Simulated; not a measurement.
# Nudged elastic band run: Cl₂H₄InN

The input (input.yaml):

```yaml
crystal:
  periodic: [false, false, false]
  atoms:
    - { symbol: In, position_ang: [-0.139978, 0.346869, -1.182933] }
    - { symbol: H, position_ang: [1.261526, 0.721051, -2.115107] }
    - { symbol: Cl, position_ang: [-1.321616, -1.723312, -1.469353] }
    - { symbol: Cl, position_ang: [-1.566346, 2.072836, -0.315094] }
    - { symbol: H, position_ang: [1.410057, -0.301901, 1.320428] }
    - { symbol: "N", position_ang: [0.429047, -0.278211, 1.012323] }
    - { symbol: H, position_ang: [0.018971, -1.21599, 1.136917] }
    - { symbol: H, position_ang: [-0.091761, 0.37876, 1.612719] }
basis:
  gaussian: { orbitals: def2-SVP }
hamiltonian:
  xc: pbe
neb:
  order_check: false
  images: 5
  f_tol: 0.05
  max_iterations: 60
  initial_path: linear
  final_atoms:
    - { symbol: In, position_ang: [-1.25518032, 0.03907807, -0.40846938] }
    - { symbol: H, position_ang: [2.68591515, 0.4003456, -0.72388525] }
    - { symbol: Cl, position_ang: [-1.91299398, -1.64881697, -1.91675522] }
    - { symbol: Cl, position_ang: [-2.16013843, 2.18769023, -0.75605845] }
    - { symbol: H, position_ang: [2.066879, 0.22918976, -0.30014069] }
    - { symbol: "N", position_ang: [-0.20299066, -0.40598837, 1.29247818] }
    - { symbol: H, position_ang: [0.44249621, -1.19664155, 1.16618869] }
    - { symbol: H, position_ang: [0.33591303, 0.39524525, 1.64654213] }
```

Run as:

```bash
$ dft run input.yaml --threads 2 --pin off --max-ram 3072MiB --backend cpu --events-out ev --progress --plain --runs-dir out
```

Output, in part (warnings, iteration lines, the closing report on the highest movable image, with atoms numbered from 0):

```
NEB end point (image 0): max|allowed force component| = 9.033e-3 eV/Å (the criterion of neb.relax_end_points is 1.000e-2)
NEB end point (image 6): max|allowed force component| = 8.382e-3 eV/Å (the criterion of neb.relax_end_points is 1.000e-2)
NEB iter   1: max|band force component| = 1.032e1 eV/Å  barrier→ = 6.6421 eV  barrier← = 5.2206 eV  Δτ_max = 0.2000 Å  (198 SCF iters)
NEB iter   2: max|band force component| = 4.929e0 eV/Å  barrier→ = 3.6585 eV  barrier← = 2.2369 eV  Δτ_max = 0.2000 Å  (168 SCF iters)
NEB iter   3: max|band force component| = 8.941e0 eV/Å  barrier→ = 2.3871 eV  barrier← = 0.9656 eV  Δτ_max = 0.1012 Å  (151 SCF iters)
NEB iter   4: max|band force component| = 7.229e0 eV/Å  barrier→ = 2.0676 eV  barrier← = 0.6461 eV  Δτ_max = 0.2000 Å  (134 SCF iters)
NEB iter   5: max|band force component| = 7.489e0 eV/Å  barrier→ = 2.2634 eV  barrier← = 0.8418 eV  Δτ_max = 0.1010 Å  (154 SCF iters)
NEB iter   6: max|band force component| = 5.995e-1 eV/Å  barrier→ = 2.0892 eV  barrier← = 0.6676 eV  Δτ_max = 0.2000 Å  (138 SCF iters)
NEB iter   7: max|band force component| = 5.407e-1 eV/Å  barrier→ = 2.0425 eV  barrier← = 0.6210 eV  Δτ_max = 0.1966 Å  (144 SCF iters)
NEB iter   8: max|band force component| = 1.281e1 eV/Å  barrier→ = 3.2145 eV  barrier← = 1.7929 eV  Δτ_max = 0.0929 Å  (141 SCF iters)
NEB iter   9: max|band force component| = 2.807e0 eV/Å  barrier→ = 2.1701 eV  barrier← = 0.7485 eV  Δτ_max = 0.1437 Å  (146 SCF iters)
NEB iter  10: max|band force component| = 2.000e0 eV/Å  barrier→ = 2.1326 eV  barrier← = 0.7110 eV  Δτ_max = 0.1996 Å  (140 SCF iters)
NEB iter  11: max|band force component| = 9.193e-1 eV/Å  barrier→ = 1.8152 eV  barrier← = 0.3937 eV  Δτ_max = 0.1326 Å  (144 SCF iters)
NEB iter  12: max|band force component| = 5.685e-1 eV/Å  barrier→ = 1.7932 eV  barrier← = 0.3717 eV  Δτ_max = 0.1003 Å  (142 SCF iters)
NEB iter  13: max|band force component| = 4.715e-1 eV/Å  barrier→ = 1.7978 eV  barrier← = 0.3763 eV  CI = image 3  Δτ_max = 0.1454 Å  (132 SCF iters)
NEB iter  14: max|band force component| = 7.394e-1 eV/Å  barrier→ = 1.8610 eV  barrier← = 0.4395 eV  CI = image 3  Δτ_max = 0.2000 Å  (133 SCF iters)
NEB iter  15: max|band force component| = 7.004e-1 eV/Å  barrier→ = 2.0030 eV  barrier← = 0.5815 eV  CI = image 3  Δτ_max = 0.0929 Å  (146 SCF iters)
NEB iter  16: max|band force component| = 2.075e-1 eV/Å  barrier→ = 1.9572 eV  barrier← = 0.5356 eV  CI = image 3  Δτ_max = 0.0372 Å  (138 SCF iters)
NEB iter  17: max|band force component| = 1.088e-1 eV/Å  barrier→ = 1.9533 eV  barrier← = 0.5318 eV  CI = image 3  Δτ_max = 0.0112 Å  (129 SCF iters)
NEB iter  18: max|band force component| = 3.954e-2 eV/Å  barrier→ = 1.9527 eV  barrier← = 0.5311 eV  CI = image 3  Δτ_max = 0.0000 Å  (257 SCF iters)
Total energy: -31754.53787476 eV, -1166.9577428986 hartree
Atom 0 at    -0.802548     0.117678    -0.575453 Å, force     0.015829     0.001285     0.007529 eV/Å
Atom 1 at     1.195241     0.444160    -1.174273 Å, force    -0.006948     0.014230    -0.027875 eV/Å
Atom 2 at    -1.705846    -1.750540    -1.705360 Å, force    -0.000696    -0.002388    -0.000280 eV/Å
Atom 3 at    -1.978723     2.165778    -0.481529 Å, force     0.000185    -0.002537    -0.000246 eV/Å
Atom 4 at     1.294835     0.165864    -0.256909 Å, force    -0.001135    -0.027321     0.036029 eV/Å
Atom 5 at     0.649843    -0.268901     1.007033 Å, force    -0.015767     0.027483    -0.021651 eV/Å
Atom 6 at     0.726012    -1.234828     1.362155 Å, force     0.004105     0.000944     0.000069 eV/Å
Atom 7 at     0.621087     0.360891     1.824236 Å, force     0.004427    -0.011695     0.006425 eV/Å
Dipole moment:     0.453516    -0.149450     0.587974 e Å
```

The forces met the threshold. Neighbouring images differ by up to 1.5 eV, so the band resolves the path poorly. Another band between the same ends (5 images) ends at a top of the same energy, where a vibrational analysis finds 1 clearly imaginary mode. The orbitals stay closed-shell, which can raise the energy where a bond breaks towards radicals; this wasn't checked here.

Final band (atoms are numbered from 1 in the order of the input):

```tsv
image	path coordinate (Å)	energy (kcal/mol)	In1–H2 (Å)	H5–N6 (Å)	H2–H5 (Å)
0	0.00	0.0	1.72	1.03	3.59
1	0.82	2.1	1.73	1.03	2.82
2	1.65	10.9	1.78	1.04	1.91
3	2.47	45.0	2.11	1.48	0.96
4	3.42	33.1	2.75	2.31	0.78
5	4.38	32.9	3.37	2.99	0.77
6	5.33	32.8	3.97	2.84	0.77
```

The run took 2.4 min on 2 threads of Arm Neoverse V2 (shared host), peak memory 0.14 GiB.
